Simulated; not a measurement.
Reactions of `C[C](=N)[AlH2]`.

Calculated with an electronic-structure code (gas phase, PBE0-D4/def2-TZVP geometries, no zero-point term in ΔE). CCSD(T)/CBS is the MP2 limit (def2-TZVPP, def2-QZVPP) plus CCSD(T) − MP2 in def2-TZVPP, frozen cores. This one scheme is used for every species, atoms too. No spin–orbit coupling; open shells (•) take unrestricted orbitals. Spin–orbit coupling would lower the free atoms: a little for Al, C. Elements past krypton have def2 core potentials. For Br, Sn outer-core shells are correlated without core-valence functions, so the limit isn't a true one: a few kJ/mol of doubt a bond, and 10 to 20 or more in all where bonds break to atoms. Scalar relativity is left out up to krypton. One conformer a species, not always the lowest.

```tsv
reaction	CCSD(T)/CBS(def2) (kJ/mol)
`C[C](=N)[AlH2]` → `[CH3][AlH][CH]=N`	-25
`C[C](=N)[AlH2]` → `CC#[N+][AlH3-]`	?
`C[C](=N)[AlH2]` → Al• + 2 C• + 6 H• + N•	3500
`C[C](=N)[AlH2]` → `C[N]1[CH2][AlH]1`	?
`C[C](=N)[AlH2]` + `C[S][SnH3]` → `C[S][AlH2]` + `C[C](=N)[SnH3]`	-48
`C[C](=N)[AlH2]` + `C=C(N)[SiH3]` → `C=C([SiH3])[NH][AlH2]` + `CC=N`	-114
`C[C](=N)[AlH2]` + SiH₄ → `N=[C]([AlH2])[SiH3]` + CH₄	-14
`C[C](=N)[AlH2]` + HBr → `[AlH2][Br]` + `CC=N`	-181
`C[C](=N)[AlH2]` → `C[CH]1[NH][AlH]1`	8
`C[C](=N)[AlH2]` + `OC=S` → `[AlH2][O]C=S` + `CC=N`	?
```

Question: Fill in the missing values. (An estimate is asked.)

Answer: Computed: `C[C](=N)[AlH2]` → `CC#[N+][AlH3-]`: -59.6 kJ/mol; `C[C](=N)[AlH2]` → `C[N]1[CH2][AlH]1`: +33.6 kJ/mol; `C[C](=N)[AlH2]` + `OC=S` → `[AlH2][O]C=S` + `CC=N`: -151.5 kJ/mol.

Largest T1 diagnostic: 0.018, for Al•.

Wall times of runs on species here (2 to 13 atoms): PBE0-D4/def2-TZVPP single point (18 runs), 0.25 to 4.6 s each on 2 to 4 threads; MP2/def2-QZVPP single point (13 runs), 5.5 to 31 s each on 2 to 4 threads; PBE0-D4/def2-TZVP relaxation (18 runs), 0.85 to 75 s each on 2 to 4 threads; PBE0-D4/def2-TZVP vibrational analysis (16 runs), 1.7 s to 2.9 min each on 2 threads. They ran on various AMD EPYC, Arm Neoverse and Intel Xeon processors (where recorded). Some hosts were shared with other jobs. The program was a development build.
